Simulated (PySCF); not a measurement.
**Distorted geometries of Ra(SH)2**

Ra(SH)2 (singlet). PySCF 2.14.0, RKS PBE, Ra CRENBL with ECP78, S def2-SVP, H def2-SVP; non-relativistic Hamiltonian with scalar-relativistic core potentials where named; density fitting; no spin-orbit coupling. Relaxed geometry:

```xyz
5

Ra   -1.7225    0.0000    0.0000
S    -0.0587    0.3722    2.3975
H     1.1652    0.1985    1.8212
S    -0.0587   -0.3722   -2.3975
H     1.1652   -0.1985   -1.8212
```

Q: Order these distorted geometries by energy above the relaxed one, lowest first.
A.
```xyz
5

Ra   -1.6898    0.1033   -0.1858
S     0.0159    0.2803    2.5755
H     0.8811   -0.0910    1.9886
S     0.0755   -0.2903   -2.4247
H     1.2079   -0.0022   -1.9536
```
B.
```xyz
5

Ra   -1.7118   -0.0273    0.0290
S     0.0246    0.3739    2.3458
H     1.1507    0.2453    1.8974
S    -0.0796   -0.4848   -2.4165
H     1.1066   -0.1072   -1.8558
```
C.
```xyz
5

Ra   -1.7392    0.1001    0.2202
S    -0.2006    0.3065    2.3393
H     1.1213    0.0382    1.7240
S    -0.0214   -0.3244   -2.5122
H     1.3306   -0.1205   -1.7713
```

A: B (0.34 eV), C (1.11 eV), A (1.69 eV).

Q: Which forces (eV/Å) act in the one that lies 0.34 eV up?

A: 
```
Ra   0.07 -0.06 -0.24
S   -4.79  0.58  2.00
H    4.82 -0.55 -1.92
S   -0.10  0.06  0.17
H   -0.01 -0.02 -0.01
```
Forces carry noise of the integration grid, about 0.01 to 0.03 eV/Å.

Run times: 4 timed runs behind this (inputs of 5 atoms) took 2.1 s to 1.7 min of wall time each, on 2 threads of Intel Xeon 6975P-C (Granite Rapids). The hosts were shared with other jobs.
